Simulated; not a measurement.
Zero-point energy: PBE against PBE0 for 12 period-3 main-group species (kcal/mol; each level at its own relaxed geometries; where no basis is named, def2-TZVP; DFT functionals carry a dispersion term only where D3 is named).

| species | quantity | PBE | PBE0 | PBE − PBE0 |
|---|---|---|---|---|
| C2H11NSi2 (SMILES CC[SiH2][SiH2]N), singlet | harmonic zero-point energy | 76.55 | 78.92 | -2.37 |
| C5H8Si (SMILES C1=C[SiH2]C=CC1), singlet | harmonic zero-point energy | 67.39 | 69.70 | -2.31 |
| Si(Me)3Cl, singlet | harmonic zero-point energy | 68.57 | 70.51 | -1.94 |
| C2H9FSi2 (SMILES C[SiH2][C@@H](F)[SiH3]), singlet | harmonic zero-point energy | 59.47 | 61.39 | -1.92 |
| H8O3Si3 (SMILES O[SiH2]O[Si@H](O)[SiH3]), singlet | harmonic zero-point energy | 51.54 | 53.36 | -1.81 |
| [C4H5Si]+ (five-membered SiC4 ring, one H on each ring atom; Cs), singlet | harmonic zero-point energy | 44.57 | 46.17 | -1.60 |
| C2H6Cl2Si (SMILES ClC[SiH2]CCl), singlet | harmonic zero-point energy | 44.99 | 46.50 | -1.52 |
| H6O3Si2 (SMILES O[SiH2]O[SiH2]O), singlet | harmonic zero-point energy | 41.59 | 43.04 | -1.45 |
| CH6F2Si2 (SMILES F[SiH](F)C[SiH3]), singlet | harmonic zero-point energy | 40.70 | 42.00 | -1.30 |
| H6S2Si2 (SMILES [SiH3][SiH](S)S), singlet | harmonic zero-point energy | 32.32 | 33.40 | -1.09 |
| ClH3Si3, Cl[SiH]1[SiH]=[SiH]1 (Cs), singlet | harmonic zero-point energy | 16.56 | 17.36 | -0.80 |
| CH2F2Si, C=[Si](F)F (C2v), singlet | harmonic zero-point energy | 18.41 | 19.13 | -0.72 |

Over these rows PBE lies above PBE0 in 0 and below it in 12. Mean signed difference -1.57 kcal/mol (median -1.56), mean absolute 1.57 kcal/mol. Range: -2.37 (C2H11NSi2 (SMILES CC[SiH2][SiH2]N), singlet) to -0.72 (CH2F2Si, C=[Si](F)F (C2v), singlet); the mean absolute value is 3.2 % of the mean PBE0 value.

PBE0 is itself an approximate functional, so these are differences between two approximations. How the rows were picked: each rests on the lowest structure that PBE0 found for a species, here main-group singlets alone, and only if it has the bonds drawn (isomer and cluster sets apart). 216 such values of this class stand on points that pass the checks (modes over 15 cm⁻¹, clear bonding, no singlet with degenerate open orbitals and, where defined, T1 under 0.022 for singlets or 0.03 for open shells and <S²> within 0.1 of the pure value); species with a large T1 in CCSD(T) are not taken. For 206 of them PBE reaches like points (same bonds, angles within 12°, torsions within 30°, angle sums at three-coordinate atoms within 8°) that pass too; the other 10 are left out, so the spread may be understated. These 12, one a species, are a random draw from those not tabulated elsewhere. Differences are taken before rounding.
